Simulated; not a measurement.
Values are calculated unless marked as measured or tabulated.
Task: Ionisation of the berkelium ion Bk+, [Rn] 5f9 7s1, to Bk2+, [Rn] 5f9, under several functionals. Non-relativistic Kohn-Sham, spin-polarised, spherical densities, point nucleus; open shells are filled with parallel spins first (spin-orbit coupling, left out, can overturn this in heavy ions); a radial shooting solver on a logarithmic mesh with Libxc functionals. Known Delta-SCF values: TASK exchange with Perdew-Wang LDA correlation 9.269 eV. What does exchange-only LDA give, and what is its highest occupied eigenvalue?

Result: 9.934 eV by Delta-SCF; the 7s eigenvalue is -7.681 eV. NIST: 11.9 eV (semi-empirical).

Beside tabulated values, note that relativity, absent from the non-relativistic runs, is large for the heavy elements.

Timing: 20 timed runs behind this needed 0.25 to 0.42 s of wall time each (median 0.29 s), on one thread (processor not recorded).
